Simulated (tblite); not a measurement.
Species: C₃H₁₂ClNSi₂.
Geometry (GFN2-xTB, Å), atoms numbered from 1 in this order:
```
atom  x, y, z in Å
C1    -2.1861   -0.5345    1.4710
N2    -1.2808   -0.3460    0.3664
C3    -1.9821   -0.2237   -0.8873
Si4    0.2732    0.3367    0.6444
C5     1.3308    0.0755   -0.9122
Si6    3.1549    0.5036   -0.6719
Cl7    3.9878   -0.7832    0.6351
H8    -2.7976   -1.4257    1.3032
H9    -2.8594    0.3224    1.5955
H10   -1.6207   -0.6637    2.3894
H11   -1.2721   -0.1323   -1.7037
H12   -2.5968   -1.1132   -1.0546
H13   -2.6433    0.6519   -0.8999
H14    0.2867    1.7850    0.9451
H15    0.7952   -0.4004    1.7961
H16    1.2405   -0.9603   -1.2391
H17    0.9472    0.6912   -1.7244
H18    3.3241    1.8488   -0.1278
H19    3.8888    0.3770   -1.9328
```

All values are computed: GFN2-xTB (tblite) harmonic vibrations without scaling, gas phase. Errors from tens to a few hundred cm⁻¹ against measured bands are possible. Modes of hydrogen on silicon can be 10 to 20 % off. One conformer, not necessarily the lowest.

Harmonic wavenumbers (cm⁻¹): 29.2, 42.0, 67.8, 100.8, 146.5, 162.4, 198.9, 212.0, 270.9, 297.0, 392.5, 465.0, 476.1, 494.8, 572.9, 607.3, 651.6, 691.0, 716.8, 734.8, 771.5, 792.4, 805.5, 832.5, 1020.6, 1039.8, 1055.9, 1089.1, 1127.7, 1137.2, 1207.1, 1307.1, 1416.6, 1427.3, 1453.6, 1480.9, 1489.9, 1501.4, 1511.4, 2121.5, 2236.7, 2261.6, 2275.7, 2889.5, 2892.1, 2946.2, 2950.6, 2979.7, 2989.7, 3042.4, 3048.4.

A = 3248, B = 577.2, C = 526.3 MHz; mass 153.020 u (most abundant isotopes); point group C1, symmetry number 1.

Q: Zero-point energy?

A: Half the sum of the wavenumbers: 31216 cm⁻¹ = 89.25 kcal/mol.

Q: Give the ideal-gas entropy at 200 K and 1 bar in the rigid-rotor, harmonic-oscillator model (classical rotation).

A: Translation 39.03, rotation 28.98, vibration 26.06: S = 94.1 cal/(mol K).

Q: And Cp and H(200 K) − H(0)?

A: Cp = 32.62 cal/(mol K), of which vibrations give 24.67 (their classical limit is 51 R = 101.3); H(200 K) − H(0) = 4.24 kcal/mol without the zero-point energy, 2.65 from vibrations.

Q: Blend soft modes into free rotors: weight 1/[1 + (100 cm⁻¹/ν̃)⁴] for the oscillator and the rest for a rotor with moment μB/(μ + B), μ = h/(8π²ν), B = 10⁻⁴⁴ kg m². What vibrational entropy results?

A: 23.15 cal/(mol K) in place of 26.06, which changes −T·S at 200 K by +0.58 kcal/mol.

Q: Which modes carry the vibrational entropy at 200 K?

A: 29.2 cm⁻¹: 5.09; 42.0 cm⁻¹: 4.37; 67.8 cm⁻¹: 3.43; 100.8 cm⁻¹: 2.67; 146.5 cm⁻¹: 1.97; 162.4 cm⁻¹: 1.79 cal/(mol K); the other 45 give 6.74 together.

Q: How do the functions run with temperature in this model?

A: 
```
 T (K)  S (cal/(mol K))  Cp (cal/(mol K))  H − H(0) (kcal/mol)  G − H(0) (kcal/mol)  ln q(vib)
    50             62.8              15.5                 0.58                -2.57       1.16
   100             75.6              21.8                 1.51                -6.05       2.98
298.15            109.0              42.9                 7.95               -24.56       9.63
373.15            119.4              50.0                11.44               -33.13      11.96
   500            135.5              60.0                18.44               -49.32      15.75
   750            162.8              74.3                35.36               -86.71      22.67
  1000            185.5              83.9                55.21              -130.33      28.92
```

q(vib) and H(0) count from the zero-point level.

Hindered rotation and anharmonicity are outside this model. Other conformers, if any are populated, would add a mixing term that is left out. The structure is chiral; the term R ln 2 for an equal mix with its mirror image is left out.

Cost: the GFN2-xTB harmonic vibrations run behind this (19 atoms in its input) needed 0.77 s (wall time) on one thread of Arm Neoverse V2, with a peak memory of 0.18 GiB. The host was shared, so the time is rough.
